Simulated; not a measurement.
The nuclear charge of neutral uranium is varied continuously with 92 electrons held in [Rn] 5f3 6d1 7s2. Method: Dirac Kohn-Sham, PBE, spin-unpolarised, spherical densities, finite nucleus; open shells are shared between the two j in proportion to 2j + 1; Fermi nuclear charge, rms radius 5.8571 fm; computed with a radial shooting solver on a logarithmic mesh with Libxc functionals. By the Hellmann-Feynman theorem dE/dZ = E(electron-nucleus)/Z, the electronic potential at the nucleus (averaged over a nucleus of fixed radius).

| Z | E (hartree) | E(electron-nucleus)/Z (hartree) | HOMO | e(HOMO) (eV) | <r> HOMO (bohr) |
|---|---|---|---|---|---|
| 91.8 | -27907.8224 | -783.665 | 6d5/2 | -0.982 | 3.635 |
| 92 | -28064.8566 | -786.678 | 6d5/2 | -2.151 | 3.388 |
| 92.2 | -28222.4937 | -789.695 | 6d5/2 | -3.443 | 3.204 |
| 92.4 | -28380.7349 | -792.718 | 6d5/2 | -4.840 | 3.057 |
| 92.6 | -28539.5813 | -795.747 | 6d5/2 | -6.329 | 2.935 |
| 92.8 | -28699.0344 | -798.784 | 6d5/2 | -7.902 | 2.831 |
| 93 | -28859.0956 | -801.829 | 6d5/2 | -9.554 | 2.740 |

The central difference of E at Z = 92 is -786.678 hartree, to compare with the third column; the second derivative is -15.1 hartree.

Cost: 7 timed runs behind this took 0.21 to 0.22 s of wall time each (median 0.21 s), on one thread (processor not recorded).
